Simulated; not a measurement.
Reactions of C$_{2}$H$_{7}$AlTe (`C[CH2][AlH][TeH]`).

Gas-phase electronic energies from the program, PBE0-D4/def2-TZVP geometries. CCSD(T)/CBS is the MP2 limit (def2-TZVPP, def2-QZVPP) plus CCSD(T) − MP2 in def2-TZVPP, frozen cores. This one scheme is used for every species. Functionals use def2-TZVPP. def2 core potentials past Kr. For As, Ge, I, Te outer-core shells are correlated without core-valence functions, which leaves a few kJ/mol of doubt a bond. Scalar relativity is left out up to krypton. Each species was taken in one conformer, which may not be the lowest.

| reaction | CCSD(T)/CBS(def2) (kJ/mol) |
| --- | --- |
| `C[CH2][AlH][TeH]` + `N[AsH2]` → `N[AsH][TeH]` + `C[CH2][AlH2]` | ? |
| `C[CH2][AlH][TeH]` + PH₃ → `P[TeH]` + `C[CH2][AlH2]` | ? |
| `C[CH2][AlH][TeH]` + `C=CCI` → `C[CH2][AlH][I]` + `C=CC[TeH]` | -40 |
| `C[CH2][AlH][TeH]` + `B1N[SiH2]1` → `[TeH]B1N[SiH2]1` + `C[CH2][AlH2]` | 79 |
| `C[CH2][AlH][TeH]` + BH₃ → `B[TeH]` + `C[CH2][AlH2]` | ? |
| `C[CH2][AlH][TeH]` + `[CH3][GeH3]` → `[CH3][GeH2][TeH]` + `C[CH2][AlH2]` | 66 |
| `C[CH2][AlH][TeH]` + `[NH2][AlH][SiH3]` → `[NH2][AlH][SiH2][TeH]` + `C[CH2][AlH2]` | 67 |
| `C[CH2][AlH][TeH]` + `[OH][GeH2][SH]` → `C[O][GeH2][SH]` + `[CH3][AlH][TeH]` | 40 |
| `C[CH2][AlH][TeH]` + `C=C[Si](N)(O)Cl` → `C=C[Si](N)(Cl)OC` + `[CH3][AlH][TeH]` | 39 |

(1) Fill in the missing values. (Estimate.)

Largest T1 diagnostic: 0.015, for `B[TeH]`.

Answers

(1) The calculation gave: `C[CH2][AlH][TeH]` + `N[AsH2]` → `N[AsH][TeH]` + `C[CH2][AlH2]`: +70.4 kJ/mol; `C[CH2][AlH][TeH]` + PH₃ → `P[TeH]` + `C[CH2][AlH2]`: +105.2 kJ/mol; `C[CH2][AlH][TeH]` + BH₃ → `B[TeH]` + `C[CH2][AlH2]`: +50.9 kJ/mol.

Wall-clock times of runs on species here (4 to 15 atoms): PBE0-D4/def2-TZVPP single point (22 runs), 0.45 to 7 s each on 2 to 4 threads, plus one NVIDIA H100 GPU for 2 of the runs; PBE0-D4/def2-TZVP vibrational analysis (15 runs), 3.5 s to 3 min each on 2 to 4 threads. They ran on various AMD EPYC, Arm Neoverse and Intel Xeon processors (where recorded). Some hosts and some GPUs were shared with other jobs. The program was a development build.
